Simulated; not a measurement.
Consider the ligand exchange at the Si–C bond: `O[SiH2]C(F)[TeH]` + HI → `O[SiH2]I` + `FC[TeH]`.

Program: an electronic-structure code. Geometries: PBE0-D4/def2-TZVP. ΔE: electronic, gas phase. CCSD(T)/CBS is the MP2 limit (def2-TZVPP, def2-QZVPP) plus CCSD(T) − MP2 in def2-TZVPP, frozen cores. Functionals use def2-TZVPP. B3LYP here is the variant with VWN-RPA as its local correlation; programs differ in this. Elements past krypton have def2 core potentials. For I, Te outer-core shells are correlated without core-valence functions, which leaves a few kJ/mol of doubt a bond. Each species was taken in one conformer, which may not be the lowest.

| level | ΔE (kJ/mol) | difference from CCSD(T)/CBS |
| --- | --- | --- |
| PBE0-D4 | -99.2 | -2.0 |
| B3LYP-D4 | -94.8 | 2.4 |
| ωB97X-V | -96.9 | 0.3 |
| ωB97M-V | -95.4 | 1.8 |
| MP2/def2-TZVPP | -99.8 | -2.6 |
| CCSD(T)/def2-TZVPP | -91.9 | 5.3 |
| HF/def2-QZVPP | -115.7 | -18.5 |
| MP2/def2-QZVPP | -102.9 | -5.7 |
| SCS-MP2/def2-QZVPP | -101.8 | -4.6 |
| CCSD/CBS(def2) | -99.8 | -2.6 |
| CCSD(T)/CBS | -97.2 | 0 |

Largest T1 diagnostic among the species: 0.012.

From PBE to PBE0 (25 % exact exchange), in def2-TZVPP and without D4, ΔE moves by −4.7 kJ/mol. In def2-TZVPP, CCSD(T) changes the Hartree–Fock value by +23.3 kJ/mol (the triples alone add +2.7 kJ/mol) and MP2 changes it by +15.5 kJ/mol.

CCSD(T)/CBS has its own doubt, a few kJ/mol and more with outer-core shells, so smaller differences from it don't rank the levels.

Wall-clock times of runs on species here (2 to 10 atoms): PBE0-D4/def2-TZVPP single point (4 runs), 0.35 to 14 s each; CCSD(T)/def2-TZVPP single point (4 runs), 0.8 s to 2.5 min each. They ran on 2 to 4 threads of various AMD EPYC and Intel Xeon processors (where recorded). Some hosts were shared, so the times are rough. The program was a development build.
